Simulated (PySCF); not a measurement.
# Finite-field polarisability of P²⁺ (phosphorus, charge +2)

[Ne] 3s2 3p1, 2P determinant. Computed with PySCF 2.14 in def2-TZVPPD, with no relativity, point nucleus. Frozen: [Ne]. Energy changes in a uniform field (μhartree):

```tsv
axis	F (au)	HF	MP2	CCSD	CCSD(T)
x	0.0045	-99.382	-96.154	-94.902	-94.790
x	0.009	-397.538	-384.635	-379.624	-379.176
y	0.0047	-100.299	-97.715	-95.790	-95.724
y	0.0094	-401.267	-390.936	-383.235	-382.970
```

By symmetry the remaining axis equals x.

(1) Derive α along x at CCSD(T) from the two fields.

(2) And the mean polarisability at each level?

## Answers

(1) With ΔE = −αF²/2 − γF⁴/24, α = −(16 ΔE(F) − ΔE(2F))/(6F²) = 9.362 bohr³.

(2) The components xx, yy, zz at CCSD(T) are 9.362, 8.666, 9.362, the third axis being equal by symmetry to one of the two computed. Means: HF 9.570, MP2 9.280, CCSD 9.139, CCSD(T) 9.130 bohr³.
